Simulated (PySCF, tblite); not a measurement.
Isomers of C4H10O2SSi, one GFN2-xTB conformer each. Single-point energies are computed at PBE0/pcSseg-1 (PySCF, gas phase, no added dispersion term), electronic only.

| SMILES | GFN2-xTB relative energy (kcal/mol) |
| --- | --- |
| CS(=O)(=O)[C@@H]1CC[SiH2]1 | 63.9 |
| CS[Si@H](O)CCC=O | 9.3 |
| CC[Si@H](OC=O)SC | 0.0 |

Conformers: `[CH3:1][S:2](=[O:3])(=[O:4])[C@@H:5]1[CH2:6][CH2:7][SiH2:8]1` with C1–S2–C5–C6 -77°, S2–C5–C6–C7 -96°, C5–C6–C7–Si8 -10°, C6–C7–Si8–C5 8°, S2–C5–Si8–C7 103°; `[CH3:1][S:2][Si@H:3]([OH:4])[CH2:5][CH2:6][CH:7]=[O:8]` with C1–S2–Si3–O4 -45°, S2–Si3–O4–H -176°, S2–Si3–C5–C6 -145°, Si3–C5–C6–C7 -50°, C5–C6–C7–O8 13°; `[CH3:1][CH2:2][Si@H:3]([O:4][CH:5]=[O:6])[S:7][CH3:8]` with C1–C2–Si3–O4 177°, C2–Si3–O4–C5 177°, Si3–O4–C5–O6 0°, C2–Si3–S7–C8 -168°.

Q: What does PBE0/pcSseg-1 give for the same structures?

A: 
```json
{"SMILES": "CC[Si@H](OC=O)SC", "PBE0/pcSseg-1 E (Eh)": "-995.98919", "PBE0/pcSseg-1 (kcal/mol)": "0.0", "GFN2-xTB (kcal/mol)": "0.0", "point group": "C1"}
{"SMILES": "CS[Si@H](O)CCC=O", "PBE0/pcSseg-1 E (Eh)": "-995.97344", "PBE0/pcSseg-1 (kcal/mol)": "9.9", "GFN2-xTB (kcal/mol)": "9.3", "point group": "C1"}
{"SMILES": "CS(=O)(=O)[C@@H]1CC[SiH2]1", "PBE0/pcSseg-1 E (Eh)": "-995.81993", "PBE0/pcSseg-1 (kcal/mol)": "106.2", "GFN2-xTB (kcal/mol)": "63.9", "point group": "C1"}
```

Both levels put the same isomer lowest; measured from each level's own lowest isomer, the values differ by up to 42.3 kcal/mol (CS(=O)(=O)[C@@H]1CC[SiH2]1: 63.9 against 106.2). As drawn, the lowest has a C=O bond, a C(=O)–O unit and an Si–O bond, which the highest lacks; the highest has a four-membered ring and an S=O bond, which the lowest lacks.

Q: Which frontier levels, dipoles and rotational constants go with these structures?

A: 
```
                    SMILES  HOMO (eV, PBE0/pcSseg-1)  LUMO (eV)  dipole (D)       A, B, C (MHz)
          CC[Si@H](OC=O)SC                     -7.08      -0.22        1.54   1756, 1111, 736.8
          CS[Si@H](O)CCC=O                     -6.40      -1.27        3.78  3124, 800.7, 678.9
CS(=O)(=O)[C@@H]1CC[SiH2]1                     -8.02       0.01        4.19    2587, 1210, 1051
```

Q: What happens when harmonic zero-point energies from GFN2-xTB frequencies are added?

A: 
| SMILES | ZPE (kcal/mol) | electronic (kcal/mol) | with ZPE (kcal/mol) |
| --- | --- | --- | --- |
| CC[Si@H](OC=O)SC | 85.1 | 0.0 | 0.0 |
| CS[Si@H](O)CCC=O | 84.6 | 9.9 | 9.5 |
| CS(=O)(=O)[C@@H]1CC[SiH2]1 | 83.6 | 106.2 | 104.8 |

The zero-point energies span 1.5 kcal/mol. The order is unchanged.

Q: As an exercise, what shares would exp(−E/RT) give at 2000 K from these electronic energies alone (no entropy, no degeneracies)?

A: RT = 3.974 kcal/mol: CC[Si@H](OC=O)SC 92.3 %, CS[Si@H](O)CCC=O 7.7 %, CS(=O)(=O)[C@@H]1CC[SiH2]1 under 0.1 %.

Wall-clock times with 18 atoms in the input: PBE0/pcSseg-1 NMR shielding in PySCF (3 runs), 27 to 80 s each. They ran on one thread of various Arm Neoverse processors. The times give a sense of scale. The hosts were shared, so the times are rough.
